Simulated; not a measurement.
Geometry (Å), basis def2-TZVP:
```xyz
3

Lu     0.26366    -0.02252     0.32567
Cl     0.92778     0.36250    -1.85517
Cl    -2.02896    -0.26845     0.49503
```

Output of a run of the program:

```
WARN dft: RAYON_NUM_THREADS=1 ignored (pool sized by the plan → 1); use --threads N
Functional definition: wB97X
integrals: 0.18 GiB planned
1345 factors; their error is unknown
integrals: 0.22 GiB planned
180 factors; integrals over basis functions are off by at most 1.0e-4 eV
mean field: 1.88 GiB planned
mean field evaluation 1: about -58689.5487 eV, gradient 2.2e1 eV
mean field evaluation 2: about -58689.8119 eV, gradient 4.0e1 eV
mean field evaluation 4: about -58691.9802 eV, gradient 1.1e0 eV
mean field evaluation 8: about -58692.0182 eV, gradient 1.2e-1 eV
mean field evaluation 16: about -58692.1339 eV, gradient 1.5e-3 eV
mean field -58692.13391568 eV, -2156.8961384440 hartree, gradient 4.9e-5 eV, S^2 0.750780; 0 other end points of the search recorded, 0 dependent functions left out
reference -58692.13389844 eV, -2156.8961378104 hartree; 39, 38 occupied and 131, 132 virtual orbitals, 1345 factors
Total energy: -58692.13389844 eV, -2156.8961378104 hartree
```

Task: Write an input that produces this run.

Result: One answer among several that fit: 
Input:
```yaml
crystal:
  periodic: [false, false, false]
  atoms:
    - {symbol: Lu, position_ang: [0.26366456, -0.02251821, 0.32566565]}
    - {symbol: Cl, position_ang: [0.92777668, 0.36249982, -1.85516708]}
    - {symbol: Cl, position_ang: [-2.02896396, -0.26845318, 0.49503405]}
basis:
  gaussian:
    orbitals: def2-TZVP
hamiltonian:
  xc: {name: wB97X}
magnetization: {spin_polarized: true, initial_magnetization: 1}
```
